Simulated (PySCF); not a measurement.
Ionisation energy of No⁵⁷⁺ by level of theory

No⁵⁷⁺ [Kr] 4d9 (2D) → No⁵⁸⁺ [Kr] 4d8 (3F), as a difference of total energies. Computed with PySCF 2.14 in an even-tempered Gaussian basis (18 s from 8.3 bohr⁻², ratio 2.5; 14 p from 11 bohr⁻², ratio 2.5; 8 d from 11 bohr⁻², ratio 2.5; 4 f from 52 bohr⁻², ratio 2.7; 3 g from 78 bohr⁻², ratio 2.7), with the spin-free X2C one-electron Hamiltonian (Gaussian nucleus). The calculations carry no spin-orbit coupling.

```tsv
method	ionisation energy (eV)
UHF	3743.8
r2SCAN0	3745.3
r2SCANh	3745.1
```

Spin-orbit coupling is strong in these open shells (close to jj coupling). The scalar numbers leave it out and a first-order estimate fails, so it can dominate the gap to the real levels.

Breit and QED terms and the two-electron picture change are absent.

For comparison: 3705 ± 6 eV (theoretical estimate listed by NIST; NIST Atomic Spectra Database, ionization energies).
